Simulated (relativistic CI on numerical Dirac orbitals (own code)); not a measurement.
# Slater and spin-orbit integrals, Lv²⁸⁺

Computed by Dirac-Coulomb-Breit CI, KLI orbitals optimised for each configuration, model QED, unscaled Slater integrals (own radial code, finite nucleus).

Slater integrals F^k, G^k are unscaled and averaged over j, outside the closed core [Kr] 4d10 4f14 5p6 5d10; ζ comes from projecting the Hamiltonian with its Breit term on Σ l·s of the shell.

- 5s2.5f8.6s2: F^2(5f,5f) = 177800, F^4(5f,5f) = 120990, F^6(5f,5f) = 91120, ζ(5f) = 22564 cm⁻¹; <r>(5f) = 0.5749, <r^2>(5f) = 0.3758 (bohr units).
- 5s2.5f10: F^2(5f,5f) = 176840, F^4(5f,5f) = 120320, F^6(5f,5f) = 90588, ζ(5f) = 22099 cm⁻¹; <r>(5f) = 0.5784, <r^2>(5f) = 0.3803 (bohr units).
- 5s2.5f9.6s: F^2(5f,5f) = 177310, F^4(5f,5f) = 120640, F^6(5f,5f) = 90845, ζ(5f) = 22331, G^3(5f,6s) = 67034 cm⁻¹; <r>(5f) = 0.5767, <r^2>(5f) = 0.3781, <r>(6s) = 0.7562, <r^2>(6s) = 0.6341 (bohr units).

Averages of the first 7 configurations, taken without configuration mixing, which lowers the lowest level and can move excited configurations by several eV; other configurations of the list can lie among them:

```tsv
Configuration	Parity	States	Average energy above the lowest level (eV)
5s2.5f8.6s2	even	3003	31.4
5s2.5f10	even	1001	66.8
5s2.5f9.6s	odd	4004	47.6
5s2.5f7.6s2.7s	odd	6864	332.2
5s.5f9.6s2	odd	4004	899.5
5s.5f10.6s	even	4004	913.1
5f10.6s2	even	1001	1772.5
```

The calculation behind this took 3.3 s of wall time on one thread (processor not recorded).
